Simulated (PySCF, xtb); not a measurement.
Al(F)(OH)2(HOMe) (CH6AlFO3), SMILES CO.[OH][Al]([OH])[F] (of its parts, which are bonded in the computed structure), neutral, multiplicity 1. One conformer was computed; it need not be the lowest.

Harmonic wavenumbers (cm⁻¹) from GFN2-xTB (xtb) at its own minimum, in rising order: 41, 65, 68, 146, 183, 198, 224, 250, 259, 272, 321, 350, 409, 415, 641, 805, 911, 1022, 1081, 1139, 1259, 1405, 1462, 1468, 2972, 2986, 3055, 3549, 3839, 3847.

Task: What does PySCF with PBE0-D3(BJ)/def2-SVP give at its own minimum? (Estimate from the structure and the level; the computed values follow.)

Result: 56, 80, 104, 152, 180, 231, 262, 269, 281, 323, 474, 596, 614, 660, 703, 892, 907, 1082, 1129, 1181, 1349, 1453, 1473, 1484, 3077, 3182, 3224, 3748, 3997, 4006. Paired by order, the mean absolute difference is 85 cm⁻¹ and the zero-point energies are 49.5 and 53.1 kcal/mol.
